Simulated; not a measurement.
The same group exchange along the group O, S, Se.

Program: an electronic-structure code. Geometries: PBE0-D4/def2-TZVP. ΔE: electronic, gas phase. CCSD(T)/CBS is the MP2 limit (def2-TZVPP, def2-QZVPP) plus CCSD(T) − MP2 in def2-TZVPP, frozen cores. This one scheme is used for every species. Functionals use def2-TZVPP. For Ge, Se outer-core shells are correlated without core-valence functions, which leaves a few kJ/mol of doubt a bond. Scalar relativity is left out up to krypton. Each species was taken in one conformer, which may not be the lowest.

```tsv
reaction	B2PLYP (kJ/mol)	B97M-V (kJ/mol)	CCSD/CBS(def2) (kJ/mol)	ωB97M-V (kJ/mol)
`[OH][GeH]([Cl])[Cl]` + CH₄ → `[CH3][GeH]([OH])[Cl]` + HCl	87	93	79	85
`[SH][GeH]([Cl])[Cl]` + CH₄ → `[CH3][GeH]([SH])[Cl]` + HCl	80	86	73	78
`[Cl][GeH]([Cl])[SeH]` + CH₄ → `[CH3][GeH]([Cl])[SeH]` + HCl	81	87	73	78
```

(1) Give the CCSD(T)/CBS values in the same order. (Best estimate.)

Largest T1 diagnostic: 0.010, for `[OH][GeH]([Cl])[Cl]`.

Results:

(1) The program gave: 80, 72, 73 kJ/mol.

Wall-clock times of runs on species here: PBE0-D4/def2-TZVP vibrational analysis (8 runs), 1.5 s to 2.9 min each. They ran on 2 to 4 threads of various AMD EPYC and Arm Neoverse processors (where recorded), plus one NVIDIA H100 GPU for 2 of the runs. Some shared hosts and GPUs; development build.
